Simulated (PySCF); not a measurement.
Bonds (- single, = double, # triple, : aromatic): O1=C2 1.207 Å, C2-C3 1.456 Å, C3:C4 1.373 Å, C4:C5 1.420 Å, C5:C6 1.370 Å, C6:O7 1.338 Å, O7:C3 1.357 Å. C2 carries H8; C4 carries H9; C5 carries H10; C6 carries H11.

Geometry: PBE0-D3(BJ)/def2-SVP; GIAO absolute shieldings from PySCF 2.14, gas phase, non-relativistic, averaged over equivalent atoms.

At WP04/pcSseg-1 (139 basis functions, 11 s wall time on 1 thread of an x86-64 server CPU, shared host):
```
atoms  σ (ppm)
   O1   -281.8
   O7     22.7
   C2     -6.1
   C3     13.2
   C6     20.4
   C4     48.0
   C5     52.6
   H8    22.26
   H9    24.24
  H11    24.25
  H10    25.04
```

**Question.** What do these become at BP86/pcSseg-1?

**Answer.** 
| atoms | σ at BP86/pcSseg-1 | change |
| --- | --- | --- |
| O1 | -297.9 | -16.1 |
| O7 | 19.1 | -3.6 |
| C2 | 2.8 | +8.9 |
| C3 | 23.3 | +10.1 |
| C6 | 31.9 | +11.5 |
| C4 | 61.8 | +13.8 |
| C5 | 62.6 | +10.0 |
| H8 | 21.36 | -0.90 |
| H9 | 23.93 | -0.31 |
| H11 | 23.88 | -0.37 |
| H10 | 24.62 | -0.42 |

The largest change is at O1 (aldehyde oxygen). Cost: 139 basis functions, 14 s wall time on 1 thread of an x86-64 server CPU, shared host. The order of the carbon signals is the same at both levels.
